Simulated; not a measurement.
`N[SiH](O)CO` + `N[SiH](F)S` → `N[Si@H](F)S[Si@@H](N)O` + CH₃OH  (ligand exchange at the Si–C bond)

Calculated with an electronic-structure code (gas phase, PBE0-D4/def2-TZVP geometries, no zero-point term in ΔE). CCSD(T)/CBS adds triple-zeta CCSD(T) − MP2 to the extrapolated MP2 energy (def2 sets, frozen cores). This one scheme is used for every species. DFT in def2-TZVPP. One conformer a species, not always the lowest.

```csv
level,ΔE (kcal/mol)
PBE0-D4,-23.4
PBE,-21.5
MP2/def2-TZVPP,-23.4
CCSD/def2-TZVPP,-21.0
```

(1) What does CCSD(T)/CBS give? (Best estimate.)

Largest T1 diagnostic among the species: 0.012.

Results:

(1) The calculation gave: -22.4 kcal/mol. The listed levels differ from it by -1.0, 0.9, -1.0, 1.4 kcal/mol.

In def2-TZVPP, CCSD(T) changes the Hartree–Fock value by −1.3 kcal/mol (the triples alone add −0.7 kcal/mol) and MP2 changes it by −2.9 kcal/mol. The D4 term adds −2.4 kcal/mol with B3LYP and −1.4 kcal/mol with PBE0; it sums over pairs of atoms, weighted by their polarisabilities, and B3LYP, whose exchange is more repulsive, gets the larger term.

CCSD(T)/CBS has its own doubt, a few kJ/mol and more with outer-core shells, so smaller differences from it don't rank the levels.

B3LYP here is the variant with VWN-RPA as its local correlation; programs differ in this.

Wall-clock times of runs on species here (6 to 14 atoms): PBE0-D4/def2-TZVPP single point (4 runs), 1.2 to 5.5 s each on 2 to 4 threads, plus one NVIDIA H100 GPU for one of the runs; PBE0-D4/def2-TZVP vibrational analysis (3 runs), 29 s to 2.2 min each on 2 to 4 threads. They ran on AMD EPYC 7R13 or Arm Neoverse V2 (where recorded). Some hosts and some GPUs were shared with other jobs. The program was a development build.
